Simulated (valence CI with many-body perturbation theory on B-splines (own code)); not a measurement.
# Bk XVII: calculated level list

Calculated by valence CI with perturbative core correlation (CI+MBPT): three valence electrons over a frozen Dirac-Fock core [Xe] 4f14 5d10, radial functions for each j: 7 s, 7 p, 7 d, 7 f, 4 g, 2 h, with the one-electron correlation potential Σ1 (screened to all orders), the two-electron term Σ2, the three-electron term Σ3, Breit, model QED; selected single and double excitations, second order for the rest, scaled by the run's own slope (own B-spline code, finite nucleus).

No measured spectrum was set against this ion. As an estimate, terms of the open shell hold to a few per cent of their energy, and close levels can change places; configurations with another count of f electrons can be misplaced by thousands of cm⁻¹. The lowest computed level is not the ground level that NIST lists (2F°5/2, for many ions itself from theory).

Levels 91 to 135 of 201, with energies above the lowest level, (6s^2 6p1/2) J=1/2. "Leading %" is the weight of the configuration and term that name the level; weights of strongly mixed levels are sums over their largest components and can fall short. In the jj column 3d3/2^4 stands for four electrons in 3d with j = 3/2. Lifetimes count E1, E2, E3, M1 and M2 decay at the calculated energies, and are blank where another channel may lead or the interval is too uncertain; long ones can be off by a factor of two.

| No. | Configuration | Term | J | E (eV) | Leading % | Lifetime | g | Second component | Leading jj |
| --- | --- | --- | --- | --- | --- | --- | --- | --- | --- |
| 91 | 5f²6p | ²F° | 7/2 | 63.201 | 20 | 142 ps | 1.157 | 16 % 5f³ ⁴F° | 5f7/2^2 6p1/2 (64 %) |
| 92 | 5f³ | ²P° | 1/2 | 63.258 | 53 | 1.18 ns | 0.558 | 35 % 5f³ ⁴D° | 5f5/2^2 5f7/2 (79 %) |
| 93 | 5f³ | ⁴D° | 3/2 | 63.453 | 36 | 761 ps | 1.050 | 27 % 5f³ ²D° | 5f5/2^2 5f7/2 (52 %) |
| 94 | 5f³ | ⁴G° | 9/2 | 63.508 | 46 | 931 ps | 1.184 | 30 % 5f³ ⁴F° | 5f5/2 5f7/2^2 (45 %) |
| 95 | 5f³ | ²D° | 5/2 | 63.510 | 36 | 319 ps | 1.059 | 25 % 5f²6p ²F° | 5f5/2 5f7/2^2 (39 %) |
| 96 | 5f³ | ²H° | 11/2 | 63.760 | 58 | 721 ps | 1.123 | 21 % 5f³ ⁴G° | 5f5/2 5f7/2^2 (73 %) |
| 97 | 5f³ | ²G° | 7/2 | 63.907 | 52 | 1.21 ns | 1.007 | 25 % 5f³ ⁴F° | 5f5/2 5f7/2^2 (86 %) |
| 98 | 5f³ | ²L° | 15/2 | 63.942 | 52 | 340 ns | 1.039 | 29 % 5f³ ⁴I° | 5f5/2^2 5f7/2 (51 %) |
| 99 | 5f³ | ⁴G° | 9/2 | 64.211 | 36 | 498 ps | 1.145 | 22 % 5f³ ⁴F° | 5f5/2 5f7/2^2 (60 %) |
| 100 | 5f³ | ²K° | 13/2 | 64.345 | 43 | 289 ps | 0.979 | 27 % 5f²6p ²K° | 5f5/2 5f7/2^2 (38 %) |
| 101 | 5f³ | ⁴D° | 5/2 | 64.653 | 49 | 533 ps | 1.258 | 23 % 5f³ ²D° | 5f5/2^2 5f7/2 (43 %) |
| 102 | 5f³ | ²H° | 11/2 | 64.808 | 45 | 965 ps | 1.150 | 40 % 5f³ ⁴G° | 5f5/2 5f7/2^2 (41 %) |
| 103 | 5f²6p | ⁴S° | 3/2 | 65.145 | 20 | 225 ps | 1.513 | 17 % 5f²6p ²P° | 5f5/2 5f7/2 6p1/2 (36 %) |
| 104 | 5f³ | ⁴D° | 1/2 | 65.317 | 58 | 1.16 ns | 0.261 | 30 % 5f³ ²P° | 5f5/2 5f7/2^2 (76 %) |
| 105 | 5f³ | ²H° | 9/2 | 65.389 | 61 | 2.10 ns | 1.006 | 17 % 5f³ ²G° | 5f5/2 5f7/2^2 (52 %) |
| 106 | 5f³ | ²I° | 11/2 | 65.574 | 55 | 464 ps | 1.011 | 17 % 5f³ ⁴G° | 5f5/2 5f7/2^2 (50 %) |
| 107 | 5f³ | ⁴D° | 3/2 | 65.905 | 25 | 266 ps | 1.196 | 14 % 5f³ ²D° | 5f5/2 5f7/2^2 (43 %) |
| 108 | 5f³ | ²D° | 5/2 | 65.980 | 25 | 279 ps | 1.107 | 22 % 5f³ ²F° | 5f5/2 5f7/2^2 (44 %) |
| 109 | 5f³ | ⁴D° | 7/2 | 65.992 | 87 | 670 ps | 1.393 | 4 % 5f³ ²F° | 5f5/2 5f7/2^2 (65 %) |
| 110 | 5f³ | ²D° | 3/2 | 66.025 | 44 | 548 ps | 1.074 | 27 % 5f³ ²P° | 5f5/2 5f7/2^2 (54 %) |
| 111 | 5f³ | ²L° | 17/2 | 66.047 | 100 | 16.0 ms | 1.058 |  | 5f5/2 5f7/2^2 (100 %) |
| 112 | 5f³ | ²K° | 15/2 | 66.122 | 51 | 96.4 ns | 1.025 | 41 % 5f³ ²L° | 5f7/2^3 (60 %) |
| 113 | 5f³ | ²I° | 13/2 | 66.264 | 78 | 553 ps | 1.070 | 8 % 5f²6p ²K° | 5f5/2 5f7/2^2 (71 %) |
| 114 | 5f³ | ²G° | 9/2 | 66.408 | 46 | 1.77 ns | 1.067 | 33 % 5f³ ²H° | 5f7/2^3 (74 %) |
| 115 | 5f³ | ²F° | 5/2 | 66.979 | 27 | 621 ps | 1.101 | 26 % 5f³ ⁴D° | 5f5/2 5f7/2^2 (66 %) |
| 116 | 5f³ | ²D° | 3/2 | 67.372 | 51 | 1.41 ns | 1.058 | 27 % 5f³ ²P° | 5f7/2^3 (77 %) |
| 117 | 5f³ | ²H° | 11/2 | 67.518 | 64 | 5.09 ns | 1.088 | 18 % 5f³ ²I° | 5f7/2^3 (75 %) |
| 118 | 5f³ | ²F° | 7/2 | 68.092 | 86 | 3.69 ns | 1.139 | 4 % 5f³ ²G° | 5f5/2 5f7/2^2 (56 %) |
| 119 | 5f³ | ²G° | 9/2 | 68.557 | 86 | 3.06 ns | 1.092 | 10 % 5f³ ²H° | 5f5/2 5f7/2^2 (76 %) |
| 120 | 5f³ | ²D° | 5/2 | 68.672 | 52 | 1.07 ns | 1.090 | 31 % 5f³ ²F° | 5f7/2^3 (67 %) |
| 121 | 5f³ | ²G° | 7/2 | 68.708 | 85 | 1.08 ns | 0.924 | 10 % 5f³ ²F° | 5f5/2 5f7/2^2 (46 %) |
| 122 | 5f²6p | ²P° | 1/2 | 69.824 | 78 | 144 ps | 0.655 | 9 % 5f²6p ⁴D° | 5f7/2^2 6p1/2 (81 %) |
| 123 | 6s²6d | ²D | 3/2 | 70.142 | 92 | 4.54 ps | 0.826 | 5 % 6s6p² ²P | 6s^2 6d3/2 (92 %) |
| 124 | 5f³ | ²F° | 7/2 | 72.610 | 85 | 725 ps | 1.126 | 9 % 5f³ ²G° | 5f7/2^3 (53 %) |
| 125 | 5f³ | ²F° | 5/2 | 72.709 | 97 | 1.78 ns | 0.861 |  | 5f5/2 5f7/2^2 (81 %) |
| 126 | 6s²6d | ²D | 5/2 | 73.151 | 71 | 14.1 ps | 1.284 | 21 % 6s6p² ⁴P | 6s^2 6d5/2 (71 %) |
| 127 | 6s6p² | ⁴P | 5/2 | 77.972 | 37 | 10.7 ps | 1.348 | 36 % 6s6p² ²D | 6s 6p3/2^2 (71 %) |
| 128 | 5f6p² | ²G° | 7/2 | 80.735 | 44 | 22.3 ps | 0.893 | 26 % 5f6p² ⁴G° | 5f5/2 6p1/2 6p3/2 (73 %) |
| 129 | 5f6p² | ⁴G° | 5/2 | 81.059 | 43 | 17.6 ps | 0.923 | 29 % 5f6p² ²D° | 5f5/2 6p1/2 6p3/2 (92 %) |
| 130 | 5f²6p | ⁴H° | 7/2 | 81.099 | 17 | 24.3 ps | 0.928 | 13 % 5f²6p ²G° | 5f5/2^2 6p3/2 (77 %) |
| 131 | 5f²6p | ²H° | 9/2 | 81.197 | 34 | 23.3 ps | 0.911 | 31 % 5f²6p ⁴H° | 5f5/2^2 6p3/2 (87 %) |
| 132 | 6s6p² | ²S | 1/2 | 81.488 | 69 | 17.7 ps | 1.909 | 15 % 6s6p² ⁴P | 6s 6p3/2^2 (98 %) |
| 133 | 5f6p² | ⁴D° | 3/2 | 81.521 | 17 | 19.9 ps | 0.845 | 16 % 5f²6p ⁴F° | 5f5/2 6p1/2 6p3/2 (51 %) |
| 134 | 5f²6p | ⁴D° | 1/2 | 81.614 | 44 | 21.9 ps | 0.300 | 21 % 5f²6p ²P° | 5f5/2^2 6p3/2 (67 %) |
| 135 | 6s6p² | ²P | 3/2 | 81.659 | 61 | 7.63 ps | 1.190 | 29 % 6s6p² ²D | 6s 6p3/2^2 (96 %) |

Where two levels of one J and parity lie close, their mixing, g and order are uncertain.

Timing: the calculation behind this took 2.3 min of wall time on one thread of Intel Xeon at 2.3 GHz. The host was shared with other jobs.
